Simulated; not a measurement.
Start from `C=C(Br)CO` and change one atom or group to get `C=C(C)CO`.

PBE0-D4/def2-TZVP geometries, multiplicity 1. Each molecule was computed in one conformer, which needn't be the lowest.

Scalar relativity is left out up to krypton. Spin–orbit coupling is left out; it splits and shifts lone-pair levels of the heavy atoms by tenths of an eV.

```csv
property,`C=C(Br)CO`
size of the dipole moment (PBE/def2-TZVPP) / D,1.23
LUMO energy (PBE0/def2-TZVPP) / eV,-0.46
HOMO–LUMO gap (B3LYP/def2-TZVPP) / eV,6.65
HOMO–LUMO gap (ωB97M-V/def2-TZVPP) / eV,11.40
HOMO energy (PBE0/def2-TZVPP) / eV,-7.58
LUMO energy (B3LYP/def2-TZVPP) / eV,-0.70
```

Problem. What does the change do to each property? (Estimate.)

Solution. The calculation gave: 
```csv
property,`C=C(C)CO`,shift
size of the dipole moment (PBE/def2-TZVPP) / D,1.10,-0.13
LUMO energy (PBE0/def2-TZVPP) / eV,0.15,0.61
HOMO–LUMO gap (B3LYP/def2-TZVPP) / eV,7.10,0.45
HOMO–LUMO gap (ωB97M-V/def2-TZVPP) / eV,11.85,0.45
HOMO energy (PBE0/def2-TZVPP) / eV,-7.42,0.16
LUMO energy (B3LYP/def2-TZVPP) / eV,-0.11,0.59
```

With PBE0 the HOMO rises by 0.16 eV and the LUMO rises by 0.61 eV, so the gap widens by about 0.45 eV. PBE moves the HOMO by 0.21 eV and ωB97M-V by 0.10 eV. Dipoles are sizes alone; their direction can turn.

Positive LUMOs are unbound, so they and the gaps depend on the basis.

B3LYP here is the variant with VWN-RPA as its local correlation; programs differ in this.

Wall times of runs on species here (10 to 13 atoms): PBE0-D4/def2-TZVPP single point (2 runs), 2.7 to 3.3 s each; B97M-V/def2-TZVPP single point, 10 s; wB97M-V/def2-TZVPP single point (2 runs), 11 to 13 s each; PBE0-D4/def2-TZVP relaxation (2 runs), 31 to 36 s each; PBE0-D4/def2-TZVP vibrational analysis, 2.7 min. They ran on 4 threads of Arm Neoverse V1 or Arm Neoverse V2. The hosts were shared, so the times are rough. The program was a development build.
